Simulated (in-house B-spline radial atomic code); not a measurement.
# Binding energies in Np4+

NIST's tabulated ground configuration is [Rn] 5f3; each binding energy is the energy of the ion with one electron taken from that subshell, relaxed, less that of the parent. Computed with an all-electron radial atomic-structure program (B-spline basis): Dirac-Hartree-Fock, average of configuration, Fermi nucleus of rms radius 5.74355 fm. Energies include first-order Breit, QED and recoil terms.

```tsv
subshell	X-ray name	binding energy (eV)	-ε (eV)	relaxation (eV)
1s	K	118712	119580.7	104.4
2s	L1	22481.1	22649.6	62.0
2p1/2	L2	21648.8	21823.2	67.9
2p3/2	L3	17657.9	17779.7	61.6
3s	M1	5796.8	5854.1	34.7
3p1/2	M2	5420.8	5479.0	36.3
3p3/2	M3	4490.7	4535.3	32.8
3d3/2	M4	3900.7	3945.6	36.6
3d5/2	M5	3715.6	3756.7	35.4
4s	N1	1556.7	1577.9	15.6
4p1/2	N2	1386.3	1407.1	15.7
4p3/2	N3	1140.3	1156.6	13.9
4d3/2	N4	868.4	883.9	14.2
4d5/2	N5	823.4	837.7	13.7
5s	O1	391.3	398.3	5.7
5p1/2	O2	322.4	328.9	5.5
5p3/2	O3	264	269.0	4.6
5d3/2	O4	159.6	163.7	4.0
5d5/2	O5	150.8	154.5	3.7
6s	P1	96.01	97.24	0.98
6p1/2	P2	72.93	73.98	0.87
6p3/2	P3	61.8	62.46	0.61
5f	-	46.4	48.01	1.76
```

Relaxation = -ε minus the binding energy without Breit, QED and recoil terms.

Emission lines follow as differences of binding energies, with λ = 12398.42 eV·Å / E:

```
 line          holes  energy (eV)  wavelength (Å)
 K-L3     1s → 2p3/2     101053.8         0.12269
 K-L2     1s → 2p1/2      97062.9         0.12774
 K-M3     1s → 3p3/2     114221.0         0.10855
L3-M5  2p3/2 → 3d5/2      13942.3         0.88927
L2-M4  2p1/2 → 3d3/2      17748.1         0.69858
L1-M3     2s → 3p3/2      17990.4         0.68917
L3-M1     2p3/2 → 3s      11861.1          1.0453
L2-N4  2p1/2 → 4d3/2      20780.4         0.59664
```

(1) What screening constant σ does Moseley's law, E = (3/4)·13.6057 eV·(Z - σ)², need for K-L3?

Moseley's non-relativistic formula needs a falling, then negative, screening constant for heavy elements, because relativity binds the 1s electron more strongly than the formula allows.

(2) What does it cost to remove both a 2s and a 4p1/2 electron?

(3) What does it cost to remove both a 3p3/2 and a 4d3/2 electron?

(4) What does it cost to remove both a 2p3/2 and a 3p1/2 electron?

Results:

(1) σ = -6.51.

(2) 23929 eV, which is 61.63 eV more than the two single binding energies together.

(3) 5409.3 eV, which is 50.16 eV more than the two single binding energies together.

(4) 23224 eV, which is 144.9 eV more than the two single binding energies together.

Time and hardware: 38 timed runs behind this took 1.3 to 1.7 s of wall time each (median 1.4 s), on one thread (processor not recorded).
